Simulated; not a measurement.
`CCO[SiH3]` + `C=C[SiH3]` → `C=C([SiH3])[SiH3]` + `CCO`  (formal exchange of groups at the Si–O bond)

Computed with an electronic-structure code on PBE0-D4/def2-TZVP structures; ΔE is electronic, products minus reactants. CBS: MP2 limit from def2 TZ/QZ plus the TZ coupled-cluster correction, frozen cores. Functionals use def2-TZVPP. One conformer a species, not always the lowest.

```
            species  B2PLYP energy (Eh)
        `CCO[SiH3]`          -445.59141
        `C=C[SiH3]`          -369.12057
`C=C([SiH3])[SiH3]`          -659.70111
              `CCO`          -154.97662
```

**Question.** Work out ΔE.

**Answer.** ΔE = (-659.70111) + (-154.97662) − (-445.59141) − (-369.12057) = 0.03425 Eh = +21.5 kcal/mol. CCSD(T)/CBS gives +20.1 kcal/mol.

Largest T1 diagnostic among the species: 0.012.

From PBE to PBE0 (25 % exact exchange), in def2-TZVPP and without D4, ΔE moves by +0.8 kcal/mol. In def2-TZVPP, CCSD(T) changes the Hartree–Fock value by −4.9 kcal/mol (the triples alone add −0.8 kcal/mol) and MP2 changes it by −4.8 kcal/mol. The D4 term adds −1.2 kcal/mol with B3LYP and −0.6 kcal/mol with PBE0; it sums over pairs of atoms, weighted by their polarisabilities, and B3LYP, whose exchange is more repulsive, gets the larger term.

B3LYP here is the variant with VWN-RPA as its local correlation; programs differ in this.

Wall times of runs on species here (9 to 12 atoms): PBE0-D4/def2-TZVPP single point (4 runs), 1.9 to 2.7 s each; PBE0-D4/def2-TZVP vibrational analysis (3 runs), 63 s to 2 min each. They ran on 2 to 4 threads of Arm Neoverse V1 or Arm Neoverse V2 (where recorded). Some hosts were shared, and the program was a development build.
